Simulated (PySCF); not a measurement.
The third ionisation energy along the actinides

All values are computed (PySCF 2.14, energy differences of UHF-based or UKS calculations, no spin-orbit coupling). Values in eV. The last column holds reference values (NIST; (s) semi-empirical, (t) theoretical, else measured). Unmarked ones compare directly (S terms, centres of terms, or small fine structure); those marked * lie between the lowest fine-structure levels and include a spin-orbit shift.

| element | configurations | UHF | MP2 (valence) | SCS-MP2 (valence) | MP2 (valence and next inner shell) | SCS-MP2 (valence and next inner shell) | reference |
| --- | --- | --- | --- | --- | --- | --- | --- |
| Pa (cc-pVTZ-X2C, spin-free X2C) | [Rn] 5f2 6d1 → [Rn] 5f2 | 17.554 | 18.193 | 18.043 | 18.224 | 18.069 | 18.6 ± 0.4 (s) * |
| Cm (cc-pVTZ-X2C, spin-free X2C) | [Rn] 5f8 → [Rn] 5f7 | 16.995 | 20.286 | 20.346 | 20.397 | 20.203 | 20.1 ± 0.4 (s) * |
| Bk (cc-pVTZ-X2C, spin-free X2C) | [Rn] 5f9 → [Rn] 5f8 | 18.643 | 22.102 | 22.085 | 22.169 | 21.940 | 21.6 ± 0.4 (s) * |
| Md (cc-pVTZ-X2C, spin-free X2C) | [Rn] 5f13 → [Rn] 5f12 | 22.994 | 27.311 | 26.802 | 27.304 | 26.710 | 24.3 ± 0.4 (s) * |
| Lr (cc-pVTZ-X2C, spin-free X2C) | [Rn] 5f14 7s1 → [Rn] 5f14 | 20.508 | n/a | n/a | n/a | n/a | 21.8 ± 0.04 (t) |

For Pa, Bk, Md a determinant mixes LS terms or the coupling is close to jj, so these rows are model values.

"Valence" correlates the outer s and p shells and, in groups 3 to 12 and the f block, the outer d or f shell, open or full, or the next shell where the ion has no valence electron left; the wider scheme adds the next inner shell.
